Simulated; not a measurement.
A set of 12 reactions (hydrogenolysis), with CCSD(T)/CBS values in kJ/mol:

| reaction | ΔE |
| --- | --- |
| `C=C(S)[SiH2][SiH3]` + H₂ → `C=C[SiH2][SiH3]` + H₂S | -55.1 |
| `C#CC1CC1` + H₂ → `C1CC1` + `C#C` | -30.3 |
| `C[CH](C)[Sn][OH]` + H₂ → `C[CH2][Sn][OH]` + CH₄ | -72.0 |
| `O[SiH2]C(F)Cl` + H₂ → `FCCl` + `O[SiH3]` | -28.6 |
| `CB(Cl)CN` + H₂ → `CBCl` + CH₃NH₂ | -12.1 |
| `CC[CH2][SnH3]` + H₂ → `[CH3][SnH3]` + `CC` | -67.1 |
| `O[Si@H](F)[Si@H](O)F` + H₂ → `O[SiH2]F` + `O[SiH2]F` | -49.8 |
| `F[SiH](F)S[SiH2]Cl` + H₂ → `F[SiH2]F` + `S[SiH2]Cl` | 48.3 |
| `CO[Si]O` + H₂ → `O[SiH]` + CH₃OH | 148.0 |
| `C[SiH](O)[O][GeH2][OH]` + H₂ → `[OH][GeH3]` + `C[SiH](O)O` | 47.3 |
| `OCC#CF` + H₂ → `C#CF` + CH₃OH | -42.9 |
| `FC(F)(F)O[SiH2]OC(F)(F)F` + H₂ → `FC(F)(F)O[SiH3]` + `OC(F)(F)F` | 79.6 |

Isolated molecules relaxed with PBE0-D4/def2-TZVP; ΔE leaves out vibrations. CBS: MP2 limit from def2 TZ/QZ plus the TZ coupled-cluster correction, frozen cores. This one scheme is used for every species. Functionals use def2-TZVPP. B3LYP here is the variant with VWN-RPA as its local correlation; programs differ in this. Elements past krypton have def2 core potentials. For Ge, Sn outer-core shells are correlated without core-valence functions, which leaves a few kJ/mol of doubt a bond. Scalar relativity is left out up to krypton. One conformer a species, not always the lowest.

Question: Give the mean, mean absolute and largest difference (level minus CCSD(T)/CBS, kJ/mol) for: PBE-D4, r2SCAN-D4, PBE0-D4, B3LYP-D4, ωB97X-V, B2PLYP, PBE, HF/def2-TZVPP, MP2/def2-TZVPP, CCSD(T)/def2-TZVPP, HF/def2-QZVPP, SCS-MP2/def2-QZVPP, HF/CBS(def2), MP2/CBS(def2). (Estimate.)

Answer: The calculation gave: 
| level | mean | mean absolute | largest |
| --- | --- | --- | --- |
| PBE-D4 | 5.1 | 7.8 | 23.2 |
| r2SCAN-D4 | 4.4 | 5.7 | 10.1 |
| PBE0-D4 | 0.5 | 5.3 | 12.4 |
| B3LYP-D4 | 0.9 | 2.9 | 7.5 |
| ωB97X-V | -1.2 | 2.3 | -4.7 |
| B2PLYP | -5.9 | 6.1 | -10.8 |
| PBE | -2.7 | 8.1 | -17.5 |
| HF/def2-TZVPP | -24.9 | 24.9 | -35.4 |
| MP2/def2-TZVPP | 3.8 | 4.9 | 8.5 |
| CCSD(T)/def2-TZVPP | -2.2 | 2.5 | -5.6 |
| HF/def2-QZVPP | -24.8 | 24.8 | -35.6 |
| SCS-MP2/def2-QZVPP | -1.2 | 2.7 | -9.4 |
| HF/CBS(def2) | -24.8 | 24.8 | -35.7 |
| MP2/CBS(def2) | 6.1 | 6.4 | 11.3 |

The largest T1 diagnostic in the set is 0.016, for `O[SiH]` (customary mark 0.02).

CCSD(T)/CBS is a level of theory with its own doubt, and the functionals carry their triple-zeta basis error, so these figures describe this set and don't rank the functionals.

Wall-clock times of runs on species here (2 to 14 atoms): PBE-D4/def2-TZVPP single point (35 runs), 0.1 to 7.5 s each on 2 to 8 threads, plus one NVIDIA H100 GPU for 2 of the runs; r2SCAN-D4/def2-TZVPP single point (35 runs), 0.2 to 11 s each on 2 to 8 threads, plus one NVIDIA H100 GPU for 2 of the runs; CCSD(T)/def2-QZVPP single point (12 runs), 0.15 s to 4.8 min each on 2 to 4 threads, plus one NVIDIA H100 GPU for 2 of the runs; PBE0-D4/def2-TZVP vibrational analysis (30 runs), 0.15 s to 3.2 min each on 2 to 8 threads, plus one NVIDIA H100 GPU for 2 of the runs. They ran on various AMD EPYC, Arm Neoverse and Intel Xeon processors (where recorded). Some hosts and some GPUs were shared, and the program was a development build.
